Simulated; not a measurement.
C3H9FGaN (`CC(C)[NH][GaH][F]`). The species carries charge 0 and has multiplicity 1. The geometry is a stationary point of PBE0-D4/def2-TZVP. It is one conformer, not always the lowest.

```xyz
15

C     1.288    0.339   -0.567
C    -0.209    0.134   -0.681
C    -0.955    1.450   -0.517
N    -0.665   -0.846    0.284
Ga    0.227   -1.771    1.550
F    -0.904   -2.773    2.459
H     1.833   -0.596   -0.722
H     1.636    1.056   -1.313
H     1.551    0.732    0.421
H    -0.414   -0.242   -1.695
H    -0.661    2.168   -1.287
H    -2.035    1.299   -0.594
H    -0.745    1.885    0.464
H    -1.663   -0.994    0.259
H     1.717   -1.842    1.940
```

Problem. What is the dipole moment at r2SCAN/def2-TZVPP? (Estimate.)

Solution. The program gave: 3.04 D, with components (0.92, 2.02, -2.08) D in this frame, pointing from negative to positive charge.

Problem. And with PBE, B3LYP, ωB97M-V? (An estimate is asked.)

Solution. The program gave: PBE 3.00 D, B3LYP 3.05 D, ωB97M-V 2.96 D.

Problem. Give the Mulliken charges with r2SCAN, PBE, ωB97M-V in def2-TZVPP. (Estimate.)

Solution. The calculation gave: 
```csv
atom,r2SCAN,PBE,ωB97M-V
C1,-0.17,-0.26,-0.36
C2,0.20,0.10,0.05
C3,-0.13,-0.24,-0.28
N4,-0.33,-0.22,-0.27
Ga5,0.43,0.33,0.42
F6,-0.41,-0.36,-0.41
H7,0.06,0.09,0.12
H8,0.04,0.08,0.11
H9,0.05,0.08,0.12
H10,0.01,0.06,0.09
H11,0.04,0.07,0.09
H12,0.04,0.07,0.10
H13,0.04,0.07,0.10
H14,0.14,0.14,0.11
H15,-0.01,-0.01,0.03
```

B3LYP here is the variant with VWN-RPA as its local correlation; programs differ in this.

Wall times of runs on this molecule (15 atoms): PBE0-D4/def2-TZVPP single point, 9.5 s; wB97M-V/def2-TZVPP single point, 38 s; PBE0-D4/def2-TZVP relaxation, 59 s. They ran on one NVIDIA H100 GPU, with 2 threads of AMD EPYC 7R13. The hosts and some GPUs were shared with other jobs. The program was a development build.
